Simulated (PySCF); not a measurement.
Species: [W(CN)(CO)5]-, C6NO5W (charge -1 and singlet state).
Bonds: W1–C2, W1–C4, W1–C6, W1–C8, W1–C10, W1–C12, C2–N3, C4–O5, C6–O7, C8–O9, C10–O11, C12–O13.

Computed by this run: PBE0-D3(BJ)/def2-SVP geometry optimisation, gas phase, def2 core potentials past Kr in PySCF 2.14.0; density fitting, grid level 1; the optimiser is geomeTRIC in internal coordinates, started from a GFN2-xTB structure with every atom displaced at random (about 0.03 Å).

Step 0: E = -19743.1457 eV
```
atom  x, y, z in Å  |  force x, y, z in eV/Å
W1      0.0609   -0.0782   -0.0294   -1.654   4.712  -1.069
C2     -0.0288   -0.0180    2.0821    0.134  -0.358  -2.883
N3     -0.0795   -0.0123    3.2163   -0.192   0.133   4.373
C4      0.1123    0.0115   -2.0355   -0.769  -0.853  -2.764
O5      0.0161   -0.0077   -3.2119    0.487   0.349   2.154
C6      1.9797    0.0218   -0.0105    6.940  -0.816   0.297
O7      3.1732    0.0078   -0.0154   -3.538   0.399  -0.059
C8     -1.9465    0.0068   -0.0296   -6.621  -0.808   0.548
O9     -3.1512    0.0047    0.0306    5.151   0.302  -0.432
C10    -0.0191    1.9829    0.0276    0.196   1.279  -0.093
O11    -0.0457    3.1343    0.0199   -0.071  -0.586   0.090
C12     0.0271   -1.9903    0.0154    0.067  -0.687  -0.282
O13    -0.0677   -3.1154   -0.0372   -0.130  -3.067   0.120
```

**Question.** Estimate the geometry and energy of step 1. (The exact step hangs on the optimiser's Hessian estimate; all steps are aligned on step 0, rigid shifts and turns removed.)

**Answer.** E = -19744.1309 eV, largest force 1.174 eV/Å
```
atom  x, y, z in Å  |  force x, y, z in eV/Å
W1      0.0363   -0.0326   -0.0558   -0.215   0.897  -0.277
C2      0.0031    0.0025    2.1428   -0.056  -0.152  -0.354
N3     -0.0163    0.0108    3.3076    0.004   0.046   0.395
C4      0.0365    0.0059   -2.0923   -0.222  -0.270   0.153
O5     -0.0385    0.0076   -3.2519    0.170   0.103   0.211
C6      2.0950   -0.0067    0.0303    0.998  -0.172  -0.063
O7      3.2565   -0.0085    0.0504   -1.172   0.076   0.013
C8     -2.0427    0.0078   -0.0700   -0.372  -0.263   0.240
O9     -3.1995    0.0271   -0.0481    0.791   0.060  -0.122
C10    -0.0309    2.0648    0.0206    0.189  -0.719  -0.160
O11    -0.0625    3.2118    0.0366   -0.053   0.094   0.067
C12     0.0277   -2.0969   -0.0150   -0.158   0.348  -0.202
O13    -0.0341   -3.2456   -0.0330    0.095  -0.047   0.098
```

The energy changes by -0.9852 eV. The first-order estimate −F·Δx gives -2.0829 eV and the mean of the old and new forces, exact on a quadratic surface, -1.0434 eV. The step makes an angle of 66° with the force vector and moves no atom by more than 0.135 Å.

What follows is the cost of the whole optimisation. The run took 3.4 min of wall time on one thread of an Arm Neoverse V2 (shared host), and the process peaked at 0.94 GiB of memory.
